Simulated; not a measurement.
`CC[CH2][ZnH]` + `O[CH2][ZnH]` → `CO[CH2][ZnH]` + `C[CH2][ZnH]`  (substitution at a C–C bond)

Program: an electronic-structure code. Geometries: PBE0-D4/def2-TZVP. ΔE: electronic, gas phase. CCSD(T)/CBS is the MP2 limit (def2-TZVPP, def2-QZVPP) plus CCSD(T) − MP2 in def2-TZVPP, frozen cores. Functionals use def2-TZVPP. B3LYP here is the variant with VWN-RPA as its local correlation; programs differ in this. Scalar relativity is left out up to krypton. Each species was taken in one conformer, which may not be the lowest.

Question: Is it downhill or uphill in electronic energy at CCSD(T)/CBS, and by how much? (An estimate is asked.)

Answer: Computed: Uphill: ΔE = +0.33 eV.

Question: What do these levels give: PBE, PBE0, B3LYP, CCSD/def2-TZVPP, CCSD(T)/def2-TZVPP, HF/CBS(def2)? (An estimate is asked.)

Answer: Computed: PBE 0.31, PBE0 0.30, B3LYP 0.24, CCSD/def2-TZVPP 0.29, CCSD(T)/def2-TZVPP 0.30, HF/CBS(def2) 0.18 eV.

Largest T1 diagnostic among the species: 0.014.

In def2-TZVPP, CCSD(T) changes the Hartree–Fock value by +0.12 eV (the triples alone add +0.01 eV) and MP2 by +0.15 eV.

Wall times of runs on species here (7 to 12 atoms): PBE0-D4/def2-TZVPP single point (4 runs), 2 to 3.7 s each; PBE0-D4/def2-TZVP vibrational analysis (3 runs), 71 to 98 s each. They ran on 2 to 4 threads of Arm Neoverse V1 or Arm Neoverse V2. The hosts were shared, so the times are rough. The program was a development build.
